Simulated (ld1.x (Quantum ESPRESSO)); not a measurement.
## Eu (Z = 63): TM pseudisation with PBE, scalar-relativistic reference atom.

Input for ld1.x (Quantum ESPRESSO) 7.5:

```
&input
   title='Eu', zed=63., rel=1, dft='PBE', iswitch=3,
   config='[Xe] 4f7 5d0 6s1 6p0',
   nld=4, rlderiv=3.05, eminld=-6.0, emaxld=5.0, deld=0.02
 /
 &inputp
   pseudotype=2, tm=.true., lloc=1,
   nlcc=.true., rcore=0.90,
   file_pseudopw='Eu.UPF', file_wfcaegen='ae.wfc', file_wfcncgen='nc.wfc', file_beta='beta', file_chi='chi'
 /
4
5S  1  0   2.00   0.00  1.80  1.80  0.0
5D  3  2   0.00   0.00  2.70  2.70  0.0
4F  4  3   7.00   0.00  1.15  1.15  0.0
5P  2  1   6.00   0.00  2.80  2.80  0.0
 &test
   configts(1)='4f7 5s2 5p6 5d0 6s1 6p0'
 /
```

Command:

```bash
ld1.x < Eu.in > Eu.out
```

The program printed (shortened: banner, matrices, multipoles, cross overlaps and the repeated all-electron block are left out):

```
[... start of the log left out ...]
       r < 0.91 : rho core = a sin(br)/r    a=  27.91  b=   2.94

      Integrated core pseudo-charge :  12.16

      Wfc   5S  rcut= 1.789  Using Troullier-Martins method

      Wfc   5D  rcut= 2.669  Using Troullier-Martins method

      Wfc   4F  rcut= 1.141  Using Troullier-Martins method

     ------------------- End of pseudopotential generation -------------------

     Computing logarithmic derivative in   3.04389

       Warning: n=4, l=3 expected 0 nodes, found 1
       Setting wfc to zero for this iteration
       (This warning will only be printed once per wavefunction)

       Warning: n=1, l=0 expected 0 nodes, found 1
       Setting wfc to zero for this iteration
       (This warning will only be printed once per wavefunction)

       Warning: n=2, l=1 expected 0 nodes, found 1
       Setting wfc to zero for this iteration
       (This warning will only be printed once per wavefunction)

       Warning: n=2, l=0 expected 1 nodes, found 2
       Setting wfc to zero for this iteration
       (This warning will only be printed once per wavefunction)

 %%%%%%%%%%%%%%%%%%%%%%%%%%%%%%%%%%%%%%%%%%%%%%%%%%%%%%%%%%%%%%%%%%%%%%%%%%%%%%
     Error in routine run_pseudo (1):
     Errors in PS-KS equation
 %%%%%%%%%%%%%%%%%%%%%%%%%%%%%%%%%%%%%%%%%%%%%%%%%%%%%%%%%%%%%%%%%%%%%%%%%%%%%%

     stopping ...
```

The run stopped because the pseudo-atom solver did not find the valence states with the expected number of nodes, which is the usual sign of a ghost state.

The run took about 0.9 s on one core of a shared server CPU.
